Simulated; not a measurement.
Consider the formal exchange of groups at the Si–O bond: `F[SiH2]O[SiH2]F` + `[CH3][SnH2][F]` → `[CH3][SnH]([F])[SiH2]F` + `O[SiH2]F`.

Computed with an electronic-structure code on PBE0-D4/def2-TZVP structures; ΔE is electronic, products minus reactants. CCSD(T)/CBS is the MP2 limit (def2-TZVPP, def2-QZVPP) plus CCSD(T) − MP2 in def2-TZVPP, frozen cores. Functionals use def2-TZVPP. def2 core potentials past Kr. For Sn outer-core shells are correlated without core-valence functions, which leaves a few kJ/mol of doubt a bond. Each species was taken in one conformer, which may not be the lowest.

```json
{"level": "r2SCAN-D4", "ΔE (kJ/mol)": "111.0", "difference from CCSD(T)/CBS": "-3.5"}
{"level": "PBE0-D4", "ΔE (kJ/mol)": "100.7", "difference from CCSD(T)/CBS": "-13.8"}
{"level": "ωB97X-V", "ΔE (kJ/mol)": "114.5", "difference from CCSD(T)/CBS": "0.0"}
{"level": "ωB97M-V", "ΔE (kJ/mol)": "116.3", "difference from CCSD(T)/CBS": "1.8"}
{"level": "B2PLYP", "ΔE (kJ/mol)": "118.0", "difference from CCSD(T)/CBS": "3.5"}
{"level": "PBE", "ΔE (kJ/mol)": "89.8", "difference from CCSD(T)/CBS": "-24.7"}
{"level": "r2SCAN", "ΔE (kJ/mol)": "111.1", "difference from CCSD(T)/CBS": "-3.4"}
{"level": "PBE0", "ΔE (kJ/mol)": "100.8", "difference from CCSD(T)/CBS": "-13.7"}
{"level": "HF/def2-TZVPP", "ΔE (kJ/mol)": "143.3", "difference from CCSD(T)/CBS": "28.8"}
{"level": "MP2/def2-TZVPP", "ΔE (kJ/mol)": "121.1", "difference from CCSD(T)/CBS": "6.6"}
{"level": "SCS-MP2/def2-TZVPP", "ΔE (kJ/mol)": "125.5", "difference from CCSD(T)/CBS": "11.0"}
{"level": "CCSD(T)/def2-TZVPP", "ΔE (kJ/mol)": "119.5", "difference from CCSD(T)/CBS": "5.0"}
{"level": "HF/def2-QZVPP", "ΔE (kJ/mol)": "146.0", "difference from CCSD(T)/CBS": "31.5"}
{"level": "MP2/def2-QZVPP", "ΔE (kJ/mol)": "119.1", "difference from CCSD(T)/CBS": "4.6"}
{"level": "HF/CBS(def2)", "ΔE (kJ/mol)": "146.3", "difference from CCSD(T)/CBS": "31.8"}
{"level": "MP2/CBS(def2)", "ΔE (kJ/mol)": "116.1", "difference from CCSD(T)/CBS": "1.6"}
{"level": "CCSD(T)/CBS", "ΔE (kJ/mol)": "114.5", "difference from CCSD(T)/CBS": "0"}
```

Largest T1 diagnostic among the species: 0.013.

From PBE to PBE0 (25 % exact exchange), in def2-TZVPP and without D4, ΔE moves by +11.1 kJ/mol. In def2-TZVPP, CCSD(T) changes the Hartree–Fock value by −23.8 kJ/mol (the triples alone add −3.5 kJ/mol) and MP2 changes it by −22.2 kJ/mol.

CCSD(T)/CBS has its own doubt, a few kJ/mol and more with outer-core shells, so smaller differences from it don't rank the levels.

Wall times of runs on species here (6 to 11 atoms): PBE0-D4/def2-TZVPP single point (4 runs), 1.4 to 6 s each on 2 to 4 threads; B97M-V/def2-TZVPP single point (3 runs), 4.7 to 12 s each on 2 to 4 threads; wB97X-V/def2-TZVPP single point (4 runs), 4.3 to 13 s each on 2 to 4 threads; wB97M-V/def2-TZVPP single point (4 runs), 6 to 18 s each on 2 to 4 threads; PBE0-D4/def2-TZVP relaxation (4 runs), 12 to 38 s each on 2 to 4 threads, plus one NVIDIA H100 GPU for one of the runs; PBE0-D4/def2-TZVP vibrational analysis (3 runs), 38 s to 2.6 min each on 2 to 4 threads. The processor was AMD EPYC 7R13 (where recorded). Some hosts and some GPUs were shared, so the times are rough. The program was a development build.
